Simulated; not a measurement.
A set of 12 reactions (ligand exchange), with CCSD(T)/CBS values in kJ/mol:

```
                                                                           reaction      ΔE
                                                  `O/C=N/BF` + NH₃ → `NBF` + `N=CO`   -44.2
      `CO[SiH2]N[SiH2]O` + `F[Si](S)(Cl)Cl` → `O[SiH2]S[Si](F)(Cl)Cl` + `CO[SiH2]N`    -4.0
                                             `N[SiH2]C=S` + HI → `N[SiH2]I` + `C=S`   -94.1
`O[Si@@H]1[SiH2][Si@H]1[SiH3]` + `NC(O)O` → `OC(O)N[SiH3]` + `O[SiH]1[SiH2][SiH2]1`   -14.2
           `[CH3][Al]([OH])[Se][GaH2]` + H–F → `[F][GaH2]` + `[CH3][Al]([OH])[SeH]`    61.3
                      `O[SiH2][SiH2]Cl` + `N[SiH3]` → `[SiH3]N[SiH2]Cl` + `O[SiH3]`   -81.0
         `B[SiH]([SiH3])Cl` + `N=C[O][AlH2]` → `[AlH2][O]/C=N\[SiH3]` + `B[SiH2]Cl`   -37.1
                                     `CO[SiH2][Se]C` + PH₃ → `CO[SiH2]P` + `C[SeH]`    51.3
                                                  `BCC#C` + `OCS` → `BSCO` + `C#CC`  -113.6
                      `F[SiH2]NC[SiH3]` + `O[AsH2]` → `[SiH3]O[AsH2]` + `CN[SiH2]F`  -112.3
                                          `N[SiH2]C=S` + `BO` → `BO[SiH2]N` + `C=S`   -98.9
                          `OB[SiH](O)F` + `[OH][SnH3]` → `OB[O][SnH3]` + `O[SiH2]F`  -186.2
```

Gas-phase electronic energies from the program, PBE0-D4/def2-TZVP geometries. CBS: MP2 limit from def2 TZ/QZ plus the TZ coupled-cluster correction, frozen cores. This one scheme is used for every species. Double bonds are as drawn, so ΔE can hold a change between cis and trans. DFT in def2-TZVPP. Elements past krypton have def2 core potentials. For As, Ga, I, Se, Sn outer-core shells are correlated without core-valence functions, which leaves a few kJ/mol of doubt a bond. Scalar relativity is left out up to krypton. One conformer a species, not always the lowest. Close contacts that the SMILES don't draw, and that count in the energies: Ga···O 2.10 Å in `[CH3][Al]([OH])[Se][GaH2]`.

(1) Give the mean, mean absolute and largest difference (level minus CCSD(T)/CBS, kJ/mol) for: r2SCAN-D4, ωB97M-V, B2PLYP, PBE, r2SCAN, PBE0, MP2/def2-TZVPP, SCS-MP2/def2-TZVPP, CCSD/def2-TZVPP, HF/def2-QZVPP, MP2/def2-QZVPP, SCS-MP2/def2-QZVPP, HF/CBS(def2), CCSD/CBS(def2). (Estimate.)

The largest T1 diagnostic in the set is 0.016, for `C=S` (customary mark 0.02).

CCSD(T)/CBS is a level of theory with its own doubt, and the functionals carry their triple-zeta basis error, so these figures describe this set and don't rank the functionals.

## Answers

(1) The program gave:
| level | mean | mean absolute | largest |
| --- | --- | --- | --- |
| r2SCAN-D4 | 0.5 | 5.2 | -10.4 |
| ωB97M-V | -1.4 | 2.9 | -10.8 |
| B2PLYP | -4.0 | 4.6 | -21.5 |
| PBE | 5.1 | 13.3 | 23.0 |
| r2SCAN | 0.0 | 5.2 | -12.3 |
| PBE0 | 3.2 | 7.9 | 15.8 |
| MP2/def2-TZVPP | -3.0 | 4.1 | -9.8 |
| SCS-MP2/def2-TZVPP | -4.8 | 5.8 | -12.4 |
| CCSD/def2-TZVPP | -1.9 | 4.2 | -7.7 |
| HF/def2-QZVPP | -12.7 | 16.9 | -34.0 |
| MP2/def2-QZVPP | -3.0 | 4.4 | -9.6 |
| SCS-MP2/def2-QZVPP | -4.9 | 5.7 | -12.2 |
| HF/CBS(def2) | -12.8 | 17.0 | -34.6 |
| CCSD/CBS(def2) | -1.3 | 2.4 | 5.0 |

Wall-clock times of runs on species here (2 to 15 atoms): PBE0-D4/def2-TZVPP single point (46 runs), 0.15 to 10 s each on 2 to 4 threads, plus one NVIDIA H100 GPU for 4 of the runs; B97M-V/def2-TZVPP single point (36 runs), 0.45 to 25 s each on 2 to 4 threads, plus one NVIDIA H100 GPU for one of the runs; wB97M-V/def2-TZVPP single point (46 runs), 0.55 to 25 s each on 2 to 4 threads, plus one NVIDIA H100 GPU for 4 of the runs; MP2/def2-QZVPP single point (32 runs), 4.3 to 39 s each on 2 to 4 threads, plus one NVIDIA H100 GPU for 4 of the runs; CCSD(T)/def2-QZVPP single point (13 runs), 0.75 s to 9.2 min each on 2 to 4 threads, plus one NVIDIA H100 GPU for 3 of the runs; PBE0-D4/def2-TZVP vibrational analysis (35 runs), 1.2 s to 3.5 min each on 2 to 4 threads, plus one NVIDIA H100 GPU for one of the runs. They ran on various AMD EPYC, Arm Neoverse and Intel Xeon processors (where recorded). Some hosts and some GPUs were shared, and the program was a development build.
